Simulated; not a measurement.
Dispersion coefficients C6 (hartree bohr^6) between ground-configuration atoms and ions, from the Casimir-Polder integral (3/pi) of alpha_A(iw) alpha_B(iw). Method: scalar-relativistic Kohn-Sham, LDA (Slater exchange, VWN5 correlation), spin-polarised, spherical densities, finite nucleus; open shells are filled with parallel spins first (spin-orbit coupling, left out, can overturn this in heavy ions); Fermi nuclear charge, rms radius of each element as measured or else 0.836 A^(1/3) + 0.57 fm; computed with a radial shooting solver on a logarithmic mesh with Libxc functionals. Response by self-consistent Sternheimer equations with the Hartree and adiabatic LDA kernel, the relativistic mass of each level held fixed and spin-orbit coupling left out. For heavy and open-shell atoms this level of theory can miss by tens of per cent.

| C6 | Pm | Se2+ | Md2+ | Ti | Tl+ | Es+ | La | Al+ | Te3+ | Li2+ |
|---|---|---|---|---|---|---|---|---|---|---|
| Pm | 2938 |  |  |  |  |  |  |  |  |  |
| Se2+ | 269.8 | 42.44 |  |  |  |  |  |  |  |  |
| Md2+ | 291.1 | 50.97 | 65.99 |  |  |  |  |  |  |  |
| Ti | 1764 | 173.8 | 187.5 | 1076 |  |  |  |  |  |  |
| Tl+ | 540.4 | 81.03 | 97.56 | 345.6 | 155.7 |  |  |  |  |  |
| Es+ | 1028 | 123.9 | 143.2 | 639.2 | 242.4 | 411.1 |  |  |  |  |
| La | 3095 | 291.5 | 314.4 | 1867 | 581.9 | 1095 | 3265 |  |  |  |
| Al+ | 543.8 | 64.11 | 70.47 | 341.4 | 125.1 | 215.1 | 581.1 | 115.9 |  |  |
| Te3+ | 300.7 | 47.64 | 58.18 | 193.4 | 91.19 | 139.1 | 324.6 | 71.25 | 53.72 |  |
| Li2+ | 2.365 | 0.5126 | 0.7506 | 1.527 | 0.9876 | 1.351 | 2.556 | 0.6021 | 0.6045 | 0.01025 |

Static polarisabilities (bohr^3): Pm ([Xe] 4f5 6s2) 181.3, Se2+ ([Ar] 3d10 4s2 4p2) 9.092, Md2+ ([Rn] 5f13) 9.224, Ti ([Ar] 3d2 4s2) 95.62, Tl+ ([Hg]) 19.33, Es+ ([Rn] 5f11 7s1) 47.01, La ([Xe] 5d1 6s2) 184.7, Al+ ([Ne] 3s2) 23.31, Te3+ ([Kr] 4d10 5s2 5p1) 10.15, Li2+ (1s1) 0.06139. The combination rule 2 Ca Cb / ((alpha_b/alpha_a) Ca + (alpha_a/alpha_b) Cb) gives 1029 for Es+-Pm, against 1028 from the integral.

Cost: 10 timed runs behind this needed 0.05 to 1.8 s of wall time each (median 1.1 s), on one thread (processor not recorded).
